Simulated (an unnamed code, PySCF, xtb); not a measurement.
Breaking the Cd1–H2 bond in CdH3N (SMILES [NH2][CdH]) (multiplicity 1 held, fragments rigid). Energies count from the point at 1.656 Å.
Geometry at that point (charge 0, multiplicity 1):
```tsv
atom	x (Å)	y (Å)	z (Å)
Cd	-0.1932	-0.0408	-0.2275
H	-1.2093	-0.2364	-1.5204
N	1.1617	0.2684	1.2504
H	1.4991	-0.5755	1.6986
H	0.8497	0.8903	1.9872
```

| level | energy at R = 5.299 Å (kcal/mol) | cost |
|---|---|---|
| GFN2-xTB | 83.29 | - |
| R-HF/3-21G | 134.77 | - |
| U-HF/LANL2DZ | 52.11 | - |
| R-HF/def2-TZVPP | 136.47 | - |
| U-HF/def2-TZVPP | 53.14 | - |
| R-PBE/def2-TZVPP | 96.83 | ×1 |
| U-PBE/def2-TZVPP | 73.13 | - |
| R-r2SCAN/def2-TZVPP | 105.57 | ×2 |
| U-r2SCAN/def2-TZVPP | 74.25 | - |
| R-B3LYP/LANL2DZ | 100.24 | - |
| R-B3LYP/def2-TZVPP | 105.92 | ×0.7 |
| U-B3LYP/def2-TZVPP | 74.36 | - |
| R-wB97X-V/def2-TZVPP | 136.25 | ×2 |
| U-wB97X-V/def2-TZVPP | 78.26 | - |
| R-MP2/def2-TZVPP | 112.28 | - |
| U-MP2/def2-TZVPP | 72.27 | - |
| R-SCS-MP2/def2-TZVPP | 104.36 | - |
| U-SCS-MP2/def2-TZVPP | 74.42 | - |
| R-CCSD/def2-TZVPP | 87.45 | - |
| U-CCSD/def2-TZVPP | 73.66 | - |
| R-CCSD(T)/def2-TZVPP | 56.40 | ×9 |
| U-CCSD(T)/def2-TZVPP | 74.30 | - |
| CASSCF(2,2)/def2-TZVPP | 64.00 | - |
| SC-NEVPT2 on CASSCF(2,2)/def2-TZVPP | 71.64 | - |
| FIC-NEVPT4(SD) on CASSCF(2,2)/def2-TZVPP | 74.37 | - |
| FIC-MRCISD on CASSCF(2,2)/def2-TZVPP | 72.89 | - |
| FIC-MRCISD+Q on CASSCF(2,2)/def2-TZVPP | 75.01 | - |

The rows run from 52.11 (U-HF/LANL2DZ) to 136.47 kcal/mol (R-HF/def2-TZVPP). In def2-TZVPP the value moves R-HF 136.47, R-MP2 112.28, R-CCSD 87.45, R-CCSD(T) 56.40, a shift of -80.07 from R-HF to R-CCSD(T). At this length R-CCSD ends too high and R-CCSD(T) falls too low (U-CCSD(T) gives 74.30, FIC-MRCISD+Q 75.01), which is a failure of coupled cluster on a closed-shell reference and not the bond's true energy. The 4 U-functionals in def2-TZVPP without D3 or D4 span 5.13, from U-PBE to U-wB97X-V.

Restricted levels (R-, RO-) in cc, def2 and unpolarised 6-31G sets keep to the state of the molecule at rest. U- levels take the lowest unrestricted solution at each point, which mixes spins at long bonds. Active spaces are followed from a long bond inwards. Curves can end on different states.

Correlated levels freeze the cores. Rows in 3-21G, LANL2DZ carry no dispersion term and start afresh at each structure; the Pople sets are all-electron and without relativity. LANL2DZ brings its own core potentials from Na on.

Doubts at one or more of the structures used: a restricted determinant that unrestricted orbitals would lower (R-HF/3-21G, R-HF/def2-TZVPP, R-PBE/def2-TZVPP, R-r2SCAN/def2-TZVPP, R-B3LYP/def2-TZVPP, R-wB97X-V/def2-TZVPP, R-MP2/def2-TZVPP, R-SCS-MP2/def2-TZVPP, R-CCSD/def2-TZVPP, R-CCSD(T)/def2-TZVPP); a spin-contaminated determinant (U-HF/LANL2DZ, U-HF/def2-TZVPP, U-PBE/def2-TZVPP, U-r2SCAN/def2-TZVPP, U-B3LYP/def2-TZVPP, U-wB97X-V/def2-TZVPP, U-MP2/def2-TZVPP, U-SCS-MP2/def2-TZVPP, U-CCSD/def2-TZVPP, U-CCSD(T)/def2-TZVPP); other coupled-cluster roots lie near (R-CCSD/def2-TZVPP, R-CCSD(T)/def2-TZVPP); T1 above 0.05 (R-CCSD/def2-TZVPP, R-CCSD(T)/def2-TZVPP).

Programs: unnamed code (Gaussian orbitals); PySCF for 3-21G rows, LANL2DZ rows; xtb for the GFN methods. Values without a source in brackets are computed. In def2 rows elements past Kr take small-core potentials, without spin–orbit coupling. The GFN methods have no spin term and hold the electronic entropy of 300 K.

Costs are rough ratios of core time to R-PBE/def2-TZVPP (about 3 s over the structures, on one shared machine); a dash marks a level with no comparable run of its own.

The unnamed code is an electronic-structure program.
